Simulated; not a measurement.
Reactions of CH4BClO2 (`COB(O)Cl`).

Gas-phase electronic energies from the program, PBE0-D4/def2-TZVP geometries. CCSD(T)/CBS adds triple-zeta CCSD(T) − MP2 to the extrapolated MP2 energy (def2 sets, frozen cores). Small cases extrapolate CCSD(T) itself. DFT in def2-TZVPP. Open shells (•) are unrestricted, without spin–orbit coupling. Spin–orbit coupling would lower the free atoms: a little for Cl. def2 core potentials past Kr. Bonds to Sn, Zn are less sure, by a few kJ/mol each and by 10 to 20 or more in all where they break to atoms, as the def2 sets lack core-valence functions. Scalar relativity is left out up to krypton. One conformer a species, not always the lowest.

```tsv
reaction	HF/CBS(def2) (kcal/mol)	PBE0-D4 (kcal/mol)	ωB97M-V (kcal/mol)	r2SCAN-D4 (kcal/mol)
`COB(O)Cl` → `O[B]Cl`• + `C[O]`•	106.6	133.8	140.1	130.8
`COB(O)Cl` + CH₃OH → `COB(Cl)OC` + H₂O	0.1	-0.8	-1.0	-0.8
`COB(O)Cl` → `OBCl` + `C=O`	50.4	57.6	55.7	57.0
`COB(O)Cl` + SiH₄ → `COB([SiH3])Cl` + H₂O	40.1	31.8	34.9	33.9
`COB(O)Cl` + `C[O][Zn][O]C` → `COB(Cl)OC` + `C[O][Zn][OH]`	-2.4	-2.8	-3.3	-2.9
`COB(O)Cl` + `C[SiH2][SnH2][SH]` → `C[SiH2]B(O)Cl` + `C[O][SnH2][SH]`	41.0	40.4	40.0	39.3
`COB(O)Cl` + `CN[Si](O)(F)Cl` → `CN[Si](F)(Cl)OC` + `OB(O)Cl`	0.0	0.0	0.2	0.3
`COB(O)Cl` → `CO[B]O`• + Cl•	94.4	123.8	128.1	122.7
`COB(O)Cl` + HCl → `COB(Cl)Cl` + H₂O	14.6	10.2	11.4	11.0
`COB(O)Cl` + CH₃NH₂ → `NCB(O)Cl` + CH₃OH	35.2	30.4	31.4	31.9
```

Problem. Give the CCSD(T)/CBS values in the same order. (An estimate is asked.)

Solution. The program gave: 141.4, -1.9, 55.4, 32.2, -3.8, 38.5, 0.4, 126.0, 10.3, 31.2 kcal/mol.

Largest T1 diagnostic: 0.019, for `C[O]`•.

Extrapolated directly: `COB(O)Cl` → `OBCl` + `C=O`; `COB(O)Cl` → `CO[B]O`• + Cl•.

Wall times of runs on species here (2 to 14 atoms): PBE0-D4/def2-TZVPP single point (23 runs), 0.2 to 10 s each on 2 to 4 threads, plus one NVIDIA H100 GPU for one of the runs; PBE0-D4/def2-TZVP vibrational analysis (15 runs), 0.8 s to 4 min each on 2 to 4 threads. They ran on various AMD EPYC and Arm Neoverse processors (where recorded). Some hosts and some GPUs were shared, so the times are rough. The program was a development build.
